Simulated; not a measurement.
Cost and result for the atomization energy of `COC(=O)c1ccco1` (15 atoms, 15 bonds).

```json
{"atom": "C1", "x (Å)": "-2.2669", "y (Å)": "0.9082", "z (Å)": "-1.7733"}
{"atom": "O2", "x (Å)": "-1.0230", "y (Å)": "0.4011", "z (Å)": "-1.3038"}
{"atom": "C3", "x (Å)": "-0.8944", "y (Å)": "0.3710", "z (Å)": "0.0249"}
{"atom": "O4", "x (Å)": "-1.7420", "y (Å)": "0.7358", "z (Å)": "0.8001"}
{"atom": "C5", "x (Å)": "0.3986", "y (Å)": "-0.1573", "z (Å)": "0.4489"}
{"atom": "C6", "x (Å)": "0.8917", "y (Å)": "-0.3398", "z (Å)": "1.7040"}
{"atom": "C7", "x (Å)": "2.1915", "y (Å)": "-0.8811", "z (Å)": "1.5420"}
{"atom": "C8", "x (Å)": "2.3847", "y (Å)": "-0.9844", "z (Å)": "0.2012"}
{"atom": "O9", "x (Å)": "1.3095", "y (Å)": "-0.5506", "z (Å)": "-0.4742"}
{"atom": "H10", "x (Å)": "-2.4137", "y (Å)": "1.9362", "z (Å)": "-1.4387"}
{"atom": "H11", "x (Å)": "-3.0937", "y (Å)": "0.2983", "z (Å)": "-1.4064"}
{"atom": "H12", "x (Å)": "-2.2128", "y (Å)": "0.8644", "z (Å)": "-2.8586"}
{"atom": "H13", "x (Å)": "0.3703", "y (Å)": "-0.1079", "z (Å)": "2.6182"}
{"atom": "H14", "x (Å)": "2.8915", "y (Å)": "-1.1577", "z (Å)": "2.3135"}
{"atom": "H15", "x (Å)": "3.2089", "y (Å)": "-1.3363", "z (Å)": "-0.3978"}
```

Total charge 0; spin multiplicity 1. The structure was optimised at the PBE0-D4/def2-TZVP level. It is one conformer, not always the lowest. Program: an electronic-structure code. All runs use 2 threads of an AMD EPYC 7R13 on a shared host and a share of an NVIDIA H100 80 GB. Times are those of one run each, without the atoms' runs, and a repeat can differ threefold. Electronic energies, without spin–orbit coupling; frozen cores. CCSD(T)/CBS adds CCSD(T) − MP2 in def2-TZVPP to the MP2 limit, and its time is that of the two runs behind it. T1 = 0.015; the RHF reference is unstable towards UHF. HSE06 is the plane-wave form, built on full-range PBE exchange.

CCSD(T)/CBS is a level of theory with its own doubt, some kJ/mol a heavy atom from the limit and from the frozen cores, so smaller differences don't rank the functionals.

```csv
level,functions,wall time,atomization (kcal/mol),difference from CCSD(T)/CBS,per bond
LDA (SPW92)/def2-TZVPP,363,5.5 s,1972.8,311.9,20.8
CCSD(T)/def2-SVP,156,6.5 s,1593.5,-67.4,-4.5
PBE-D4/def2-TZVPP (with forces),363,7 s,1741.4,80.5,5.4
PBE0-D4/def2-TZVPP,363,7 s,1688.8,27.9,1.9
BHLYP-D4/def2-TZVPP,363,7.5 s,1591.0,-69.9,-4.7
CAM-B3LYP-D4/def2-TZVPP,363,7.5 s,1673.9,13.0,0.9
ωB97X-V/def2-TZVPP,363,7.5 s,1668.6,7.7,0.5
r2SCAN-D4/def2-TZVPP (with forces),363,8.5 s,1681.5,20.6,1.4
r2SCANh-D4/def2-TZVPP,363,8.5 s,1664.5,3.6,0.2
HSE06-D4/def2-TZVPP,363,9 s,1690.6,29.7,2.0
MP2/def2-QZVPP,693,11 s,1701.9,41.0,2.7
CCSD(T)/def2-TZVPP,363,28 s,1617.0,-43.9,-2.9
CCSD(T)/CBS(def2),–,39 s,1660.9,0.0,0.0
```

From PBE to PBE0 (25 % exact exchange), in def2-TZVPP and without D4, the atomization energy moves by −51.2 kcal/mol: exact exchange takes away binding that semilocal exchange gives to molecules. The D4 term adds +13.4 kcal/mol with B3LYP and +7.1 kcal/mol with PBE0; it sums over pairs of atoms, weighted by their polarisabilities, and B3LYP, whose exchange is more repulsive, gets the larger term. In def2-TZVPP, CCSD(T) changes the Hartree–Fock value by +454.9 kcal/mol (the triples alone add +37.0 kcal/mol) and MP2 changes it by +514.0 kcal/mol; breaking electron pairs costs correlation energy, which Hartree–Fock lacks.

B3LYP here is the variant with VWN-RPA as its local correlation; programs differ in this.
